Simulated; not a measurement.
The same group exchange along the group B, Al, Ga, In.

Computed with an electronic-structure code on PBE0-D4/def2-TZVP structures; ΔE is electronic, products minus reactants. CCSD(T)/CBS is the MP2 limit (def2-TZVPP, def2-QZVPP) plus CCSD(T) − MP2 in def2-TZVPP, frozen cores. This one scheme is used for every species. Functionals use def2-TZVPP. Elements past krypton have def2 core potentials. For Ga, In outer-core shells are correlated without core-valence functions, which leaves a few kJ/mol of doubt a bond. Scalar relativity is left out up to krypton. Each species was taken in one conformer, which may not be the lowest.

```csv
reaction,LDA (SPW92) (kJ/mol),CCSD(T)/CBS(def2) (kJ/mol)
`CB(O)O` + `CC` → `CCB(O)O` + CH₄,-14,-11
`[CH3][Al]([OH])[OH]` + `CC` → `C[CH2][Al]([OH])[OH]` + CH₄,10,9
`[CH3][Ga]([OH])[OH]` + `CC` → `C[CH2][Ga]([OH])[OH]` + CH₄,6,5
`[CH3][In]([OH])[OH]` + `CC` → `C[CH2][In]([OH])[OH]` + CH₄,7,6
```

Largest T1 diagnostic: 0.016, for `[CH3][In]([OH])[OH]`.

Wall-clock times of runs on species here: PBE0-D4/def2-TZVP vibrational analysis (10 runs), 1.7 s to 4.5 min each. They ran on 2 to 4 threads of various Arm Neoverse and Intel Xeon processors (where recorded). Some shared hosts; development build.
